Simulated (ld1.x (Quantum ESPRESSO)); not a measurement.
## PBE PAW dataset for gold, scalar-relativistic all-electron reference.

ld1.x (Quantum ESPRESSO) 7.5 input, shortened:

```
&input
   title='Au', zed=79., rel=1, dft='PBE', iswitch=3,
   config='[Xe] 4f14 5d10 6s0.75 6p0.25'
 /
 &inputp
   pseudotype=3, lpaw=.true., tm=.true., lloc=-1, rcloc=1.35,
   nlcc=.true., new_core_ps=.true.,
   which_augfun='BESSEL', rmatch_augfun=0.35
 /
8
5S  1  0   2.00   0.00  1.20  1.45  0.0
6S  2  0   0.75   0.00  1.20  1.45  0.0
5P  2  1   6.00   0.00  1.50  1.90  0.0
6P  3  1   0.25   0.00  1.50  1.90  0.0
5D  3  2  10.00   0.00  1.95  2.40  0.0
5D  3  2   0.00  -0.05  1.95  2.40  0.0
4F  4  3  14.00   0.00  0.45  0.60  0.0
4F  4  3   0.00  -5.55  0.45  0.60  0.0
 &test
   configts(1)='4f14 5s2 5p6 5d10 6s0.75 6p0.25'
 /
```

All-electron outer shells of the reference configuration (PBE, scalar-relativistic, ld1.x):

```tsv
shell	level (eV)	outermost node (bohr)	outermost maximum (bohr)
4p	-547.01	0.22	0.40
4d	-326.50	0.20	0.41
5s	-108.98	0.48	0.84
4f	-81.73	–	0.37
5p	-60.40	0.52	0.96
5d	-7.48	0.56	1.21
6s	-6.22	1.11	2.29
6p	-1.12	1.32	3.60
```

Problem. Does this generation succeed?

Solution. No. ld1.x (Quantum ESPRESSO) 7.5 stopped with "compute_chi: chi too large beyond r_c": the function χ = (ε − T − V_loc)φ does not vanish beyond the cutoff radius.

Timing: the calculation behind this lasted 0.7 s of wall time on one thread (processor not recorded).
